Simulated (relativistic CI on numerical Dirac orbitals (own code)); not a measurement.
Radial Dirac CI calculation of Rg XXII.

Command:

```sh
python run_levels.py task.json out
```

Input:

```
atom Rg  Z=111  charge=21  electrons=90
nucleus A=282  rms_radius_fm=6.0522
hamiltonian dirac-coulomb  breit=on  qed=on  c_scale=1
orbitals kli  potential=per-configuration
slater_scale 1
correlation none
mixing on
grid step=0.0125 r_max=11.8
scf mixing=0.2 start=bare max_iterations=150 tolerance=2e-08 node_fill=0.05
configurations
  [Rn] 5f4
end
```

Output:

```
SCF 1: [Rn] 5f4
 iter      energy (Ha)   residual   last orbital (Ha)
    1    -42557.336398   2.22e+01   -178.75053
    2    -43844.320541   1.84e+01   -135.39515
    3    -45526.289923   8.43e+00    -16.46592
    4    -44743.746908   1.47e+01    -12.87610
    5    -45895.835899   3.91e+00    -17.82279
    6    -46002.824673   1.79e-01    -16.56170
    7    -46002.764825   1.90e-01    -16.54705
    8    -46003.226426   3.65e-02    -16.73870
    9    -46003.230076   2.59e-02    -16.75004
   10    -46003.234594   2.92e-03    -16.78435
   11    -46003.234755   1.72e-03    -16.78531
   12    -46003.234939   4.68e-05    -16.78717
   13    -46003.234944   1.62e-06    -16.78722
   14    -46003.234944   1.61e-07    -16.78722
   15    -46003.234944   2.95e-08    -16.78722
   16    -46003.234944   1.38e-08    -16.78722
orbital energies (Ha): 5p3/2 -34.0334  5d3/2 -28.2911  5d5/2 -27.1228  6s -20.8972  6p1/2 -19.2652  6p3/2 -16.7872  5f5/2 -20.1641  5f7/2 -19.8761
configuration averages (Ha): Dirac-Coulomb, Breit, QED
  5f4                         -46003.234944   76.922489   55.109514
levels: no., configuration, term, J, E (cm-1), weight
   1 5f4                    5I   4                0.0  0.48
   2 5f4                    3F   2            22767.5  0.36
   3 5f4                    5I   5            45083.1  0.75
   4 5f4                    5I   4            59462.4  0.31
   5 5f4                    5F   1            62665.5  0.63
   6 5f4                    5I   6            63825.0  0.41
   7 5f4                    3P   0            67403.1  0.56
   8 5f4                    3K   7            69263.5  0.36
   9 5f4                    3G   3            69636.4  0.42
  10 5f4                    5G   2            70855.8  0.43
  11 5f4                    3M   8            72780.5  0.30
  12 5f4                    5G   3            73514.2  0.41
  13 5f4                    3P   2            78116.0  0.30
  14 5f4                    3G   5            86986.1  0.26
lowest total energy -45871.995494 Ha
end: converged
```

Against the reference input this run has: start potential bare, SCF mixing 0.2. The reference run ends at -45871.995494 Ha with Breit and QED terms. The change (start potential bare, SCF mixing 0.2) leaves the energy and the levels as they were.
